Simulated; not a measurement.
C$_{2}$H$_{5}$FSSi (`C=C(F)[SiH2]S`), 10 atoms. Charge 0, multiplicity 1. All runs use 4 threads of an AMD EPYC 9R45 on a shared host. Correlated methods freeze the cores.

(1) How many basis functions does each run have, and how long does it take? RHF-CCSD(T)/def2-SVP energy; RKS PBE0-D4/def2-QZVPP energy; RKS ωB97M-V/def2-QZVPP energy; direct RPA on PBE orbitals/def2-TZVPP energy; RKS PBE0-D4/def2-TZVP frequencies; RKS PBE0-D4/def2-SVP energy; RKS ωB97M-V/def2-SVP energy; RHF-MP2/def2-QZVPP energy; RHF-CCSD(T)/def2-TZVPP energy; RKS B97M-V/def2-TZVPP energy; RKS PBE0-D4/def2-TZVP relaxation (8 steps); RKS r2SCAN0-D4/def2-TZVPP energy. (An estimate is asked.)

Results:

(1) Computed: Other jobs shared the machine, so times are rough.

```
                                level                   job  functions  wall time  peak host memory (GiB)
                 RKS PBE0-D4/def2-SVP                energy        103     0.45 s                    0.47
                 RKS ωB97M-V/def2-SVP                energy        103      1.5 s                    0.47
                 RHF-CCSD(T)/def2-SVP                energy        103      1.6 s                    0.47
            RKS r2SCAN0-D4/def2-TZVPP                energy        247      1.7 s                    0.67
direct RPA on PBE orbitals/def2-TZVPP                energy        247      1.8 s                    0.57
                RKS B97M-V/def2-TZVPP                energy        247      2.6 s                    0.42
               RKS PBE0-D4/def2-QZVPP                energy        461      2.9 s                     1.7
               RKS ωB97M-V/def2-QZVPP                energy        461        6 s                       2
                   RHF-MP2/def2-QZVPP                energy        461        7 s                     2.6
                RKS PBE0-D4/def2-TZVP  relaxation (8 steps)        197       11 s                    0.53
               RHF-CCSD(T)/def2-TZVPP                energy        247       35 s                       5
                RKS PBE0-D4/def2-TZVP           frequencies        197       54 s                    0.52
```
